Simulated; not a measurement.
`C#C[SiH2][GeH3]` + `CNBF` → `C[N]([GeH3])BF` + `C#C[SiH3]` at 400 K and 1 bar (cleavage of the Ge–Si bond).

Program: an electronic-structure code. Geometries: PBE0-D4/def2-TZVP. ΔE: electronic, gas phase. CCSD(T)/CBS is the MP2 limit (def2-TZVPP, def2-QZVPP) plus CCSD(T) − MP2 in def2-TZVPP, frozen cores. This one scheme is used for every species. For Ge outer-core shells are correlated without core-valence functions, which leaves a few kJ/mol of doubt a bond. Scalar relativity is left out up to krypton. Each species was taken in one conformer, which may not be the lowest.

```csv
species,CCSD(T)/CBS energy (Eh),H − E (kJ/mol),S (J/(mol·K))
`C#C[SiH2][GeH3]`,-2444.83967,190.0,389.7
`CNBF`,-220.44549,210.7,315.1
`C[N]([GeH3])BF`,-2297.75856,255.7,397.6
`C#C[SiH3]`,-367.52081,136.8,291.4
```

H − E and S are ideal-gas, rigid-rotor, harmonic terms from PBE0-D4/def2-TZVP, for one conformer and one mirror image of each species. 1 Eh = 2625.50 kJ/mol, R = 8.31446 J/(mol·K).

Q: By hand: ΔE, ΔH, ΔS and ΔG.

A: ΔE = (-2297.75856) + (-367.52081) − (-2444.83967) − (-220.44549) = 0.00579 Eh = 15.2 kJ/mol. Δ(H − E) = 255.7 + 136.8 − 190.0 − 210.7 = -8.2, so ΔH = 7.0 kJ/mol. ΔS = 397.6 + 291.4 − 389.7 − 315.1 = -15.8 J/(mol·K). ΔG = 7.0 − 400 × (-15.8)/1000 = 13.3 kJ/mol.

Q: By hand: the equilibrium constant, and the temperature at which ΔG would vanish if ΔH and ΔS stayed fixed.

A: log₁₀ K = −ΔG/(RT ln 10) = -1.7. ΔH and −TΔS have one sign here, so there is no such temperature.

TΔS isn't small against ΔH here. A doubt of 5 kJ/mol in ΔE shifts log₁₀ K by 0.7 here. Other conformers and mirror images would add mixing entropy, several J/(mol·K) or more a flexible species. Modes under 60 cm⁻¹, often nearly free rotors, make the harmonic entropy too high. These are equilibria of isolated gas molecules and say nothing of rates. Largest T1 diagnostic: 0.013 (customary marks: 0.02 for closed shells, 0.045 for open ones).

Wall-clock times of runs on species here (7 to 12 atoms): PBE0-D4/def2-TZVPP single point (4 runs), 0.85 to 4.7 s each; PBE0-D4/def2-TZVP relaxation (4 runs), 4.9 to 42 s each; MP2/def2-QZVPP single point (3 runs), 4.9 to 34 s each; PBE0-D4/def2-TZVP vibrational analysis (4 runs), 29 s to 2.8 min each. They ran on 2 to 4 threads of various AMD EPYC, Arm Neoverse and Intel Xeon processors (where recorded). Some hosts were shared, so the times are rough. The program was a development build.
